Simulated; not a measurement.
Zn I, configuration [Ar] 3d8 4s2 4d2 (not the ground configuration).

Calculated with a radial shooting solver on a logarithmic mesh with Libxc functionals: scalar-relativistic Kohn-Sham, r2SCAN, spin-polarised, spherical densities, finite nucleus; open shells are filled with parallel spins first; meta-GGA in the generalised Kohn-Sham scheme; Fermi nuclear charge, rms radius 3.9283 fm.

Energy parts (eV):
total: -48836.007
kinetic: 49617.784
electron-nucleus: -116968.905
Hartree: 20439.213
exchange-correlation: -1924.100

Orbitals (lengths in bohr, moments of r in powers of bohr; r(max) is where P^2 peaks):
orbital  occ.  eigenvalue (eV)   r(max)
1s up       1        -9582.468  0.03292
1s down     1        -9582.474  0.03292
2s up       1        -1199.768   0.1891
2s down     1        -1197.856   0.1890
2p up       3        -1041.826   0.1522
2p down     3        -1040.388   0.1521
3s up       1        -162.1915   0.5845
3s down     1        -158.7809   0.5853
3p up       3        -114.2951   0.5878
3p down     3        -110.9007   0.5890
3d up       5         -37.0723   0.5522
3d down     3         -33.7416   0.5560
4s up       1         -17.6570    1.786
4s down     1         -17.1433    1.809
4p up       0          -9.2723    2.128
4p down     0          -8.3180    2.088
4d up       2          -1.1643    4.620
5s up       0          -2.6433    5.307

The highest occupied level is 4d up at -1.164 eV. The configuration is held as typed, so some empty levels lie below it. The electron density at the nucleus is 2.534e+04 e/bohr^3 (large components only). Summed over all electrons, <r^2> = 103.7 bohr^2, which gives a Langevin (diamagnetic) susceptibility term of -82.2 x 10^-6 cm^3/mol. Spin moment in Bohr magnetons: 4.

Run time: the calculation behind this took 0.17 s on one thread (processor not recorded).
